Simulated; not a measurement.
Consider the redistribution: `CB(F)[NH][AlH2]` + `C#[C][AlH2]` → `C#CB(C)F` + `[AlH2][NH][AlH2]`.

Calculated with an electronic-structure code (gas phase, PBE0-D4/def2-TZVP geometries, no zero-point term in ΔE). CCSD(T)/CBS adds triple-zeta CCSD(T) − MP2 to the extrapolated MP2 energy (def2 sets, frozen cores). Functionals use def2-TZVPP. B3LYP here is the variant with VWN-RPA as its local correlation; programs differ in this. HSE06 is defined as in plane-wave codes. Each species was taken in one conformer, which may not be the lowest. Close contacts that the SMILES don't draw, and that count in the energies: Al···F 2.01 Å in `CB(F)[NH][AlH2]`.

```json
{"level": "revPBE-D4", "ΔE (kJ/mol)": "28.7", "difference from CCSD(T)/CBS": "-9.5"}
{"level": "BLYP-D4", "ΔE (kJ/mol)": "23.5", "difference from CCSD(T)/CBS": "-14.7"}
{"level": "ωB97M-V", "ΔE (kJ/mol)": "38.0", "difference from CCSD(T)/CBS": "-0.2"}
{"level": "PBE-QIDH", "ΔE (kJ/mol)": "37.2", "difference from CCSD(T)/CBS": "-1.0"}
{"level": "r2SCAN", "ΔE (kJ/mol)": "35.7", "difference from CCSD(T)/CBS": "-2.5"}
{"level": "B3LYP", "ΔE (kJ/mol)": "27.4", "difference from CCSD(T)/CBS": "-10.8"}
{"level": "r2SCAN0", "ΔE (kJ/mol)": "38.1", "difference from CCSD(T)/CBS": "-0.1"}
{"level": "HSE06", "ΔE (kJ/mol)": "33.8", "difference from CCSD(T)/CBS": "-4.4"}
{"level": "SCS-MP2/def2-TZVPP", "ΔE (kJ/mol)": "33.8", "difference from CCSD(T)/CBS": "-4.4"}
{"level": "CCSD/def2-TZVPP", "ΔE (kJ/mol)": "35.4", "difference from CCSD(T)/CBS": "-2.8"}
{"level": "CCSD(T)/CBS", "ΔE (kJ/mol)": "38.2", "difference from CCSD(T)/CBS": "0"}
```

**Question.** What do rigid-rotor, harmonic-oscillator terms from PBE0-D4/def2-TZVP frequencies (298.15 K, 1 bar) make of the CCSD(T)/CBS value? (Estimate.)

**Answer.** Computed: ΔZPE = -2.4 kJ/mol, ΔH = +36.9 kJ/mol, ΔS = 25 J/(mol·K), ΔG = +29.4 kJ/mol. Modes under 50 cm⁻¹ make the entropy rough.

Largest T1 diagnostic among the species: 0.013.

At CCSD(T), def2-SVP lies +5.9 kJ/mol from the extrapolated value and def2-TZVPP −2.2 kJ/mol. In def2-TZVPP, CCSD(T) changes the Hartree–Fock value by +5.1 kJ/mol (the triples alone add +0.6 kJ/mol) and MP2 changes it by +3.8 kJ/mol.

CCSD(T)/CBS has its own doubt, a few kJ/mol and more with outer-core shells, so smaller differences from it don't rank the levels.

Wall times of runs on species here (6 to 11 atoms): revPBE-D4/def2-TZVPP single point (4 runs), 1.1 to 1.6 s each; PBE-D4/def2-TZVPP single point (4 runs), 1.4 to 1.9 s each; PBE0-D4/def2-TZVPP single point (4 runs), 1.2 to 2.2 s each; B97M-V/def2-TZVPP single point (4 runs), 4.5 to 7 s each; PBE0-D4/def2-TZVP relaxation (4 runs), 7.5 to 76 s each; PBE0-D4/def2-TZVP vibrational analysis (4 runs), 36 s to 1.7 min each. They ran on 2 to 4 threads of Arm Neoverse V2 or Intel Xeon at 2.8 GHz (where recorded). Some hosts were shared, so the times are rough. The program was a development build.
